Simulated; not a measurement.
Reactions of `[F][SnH]([F])[SiH3]`.

Isolated molecules relaxed with PBE0-D4/def2-TZVP; ΔE leaves out vibrations. CCSD(T)/CBS is the MP2 limit (def2-TZVPP, def2-QZVPP) plus CCSD(T) − MP2 in def2-TZVPP, frozen cores. This one scheme is used for every species, atoms too. Functionals use def2-TZVPP. B3LYP here is the variant with VWN-RPA as its local correlation; programs differ in this. No spin–orbit coupling; open shells (•) take unrestricted orbitals. Spin–orbit coupling would lower the free atoms: a little for Cl. def2 core potentials past Kr. For Br, Ge, I, In, Se, Sn outer-core shells are correlated without core-valence functions, so the limit isn't a true one: a few kJ/mol of doubt a bond, and 10 to 20 or more in all where bonds break to atoms. Scalar relativity is left out up to krypton. Each species was taken in one conformer, which may not be the lowest.

```
                                                                             reaction  MP2/CBS(def2) (kcal/mol)  r2SCAN-D4 (kcal/mol)  B3LYP-D4 (kcal/mol)
    `[F][SnH]([F])[SiH3]` + `FC(F)(F)OBCl` → `[F][SnH]([F])[O]C(F)(F)F` + `[SiH3]BCl`                      35.3                  35.8                 36.4
      `[F][SnH]([F])[SiH3]` + `[OH][InH][Br]` → `[SiH3][O][InH][Br]` + `[F][SnH2][F]`                     -17.9                 -16.2                -16.6
         `[F][SnH]([F])[SiH3]` + `O=C(O)[SeH]` → `O=C([SeH])O[SiH3]` + `[F][SnH2][F]`                     -11.3                  -9.3                -10.1
               `[F][SnH]([F])[SiH3]` + `N[SiH2]F` → `F[SiH2]N[SiH3]` + `[F][SnH2][F]`                      -4.3                  -2.9                 -3.2
              `[F][SnH]([F])[SiH3]` + `FC(Br)I` → `[F][SnH]([F])[I]` + `FC([SiH3])Br`                     -29.4                 -27.4                -26.9
`[F][SnH]([F])[SiH3]` + `CCC(=N)[SiH3]` → `C[CH2][SnH]([F])[F]` + `N=C([SiH3])[SiH3]`                       6.3                   8.8                  8.3
        `[F][SnH]([F])[SiH3]` + `N#CO[SiH3]` → `[F][SnH]([F])[O][SiH3]` + `N#C[SiH3]`                     -34.1                 -26.3                -26.4
                            `[F][SnH]([F])[SiH3]` + Cl• → `[F][Sn]([F])[SiH3]`• + HCl                     -35.3                 -37.1                -35.5
          `[F][SnH]([F])[SiH3]` + `[GeH3][SeH]` → `[SiH3][Se][GeH3]` + `[F][SnH2][F]`                      -9.3                  -7.0                 -6.2
       `[F][SnH]([F])[SiH3]` + `CCCCC(C)CC` → `[CH3][Sn]([F])([F])[SiH3]` + `CCCCCCC`                     -11.0                 -10.2                -10.2
```

**Question.** Give the CCSD(T)/CBS values in the same order. (Best estimate.)

**Answer.** The calculation gave: 34.2, -17.4, -10.7, -3.9, -28.7, 6.8, -32.7, -32.4, -7.8, -10.5 kcal/mol.

Largest T1 diagnostic: 0.018, for `[F][Sn]([F])[SiH3]`•.

Wall times of runs on species here (2 to 26 atoms): PBE0-D4/def2-TZVPP single point (27 runs), 0.2 to 5.5 s each on 2 to 6 threads, plus one NVIDIA H100 GPU for 3 of the runs; r2SCAN-D4/def2-TZVPP single point (27 runs), 0.6 to 9 s each on 2 to 6 threads, plus one NVIDIA H100 GPU for 3 of the runs; PBE0-D4/def2-TZVP relaxation (27 runs), 0.65 s to 2 min each on 2 to 6 threads, plus one NVIDIA H100 GPU for 6 of the runs; PBE0-D4/def2-TZVP vibrational analysis (20 runs), 1.5 s to 5.1 min each on 2 to 4 threads, plus one NVIDIA H100 GPU for one of the runs. They ran on various AMD EPYC, Arm Neoverse and Intel Xeon processors (where recorded). Some hosts and some GPUs were shared, so the times are rough. The program was a development build.
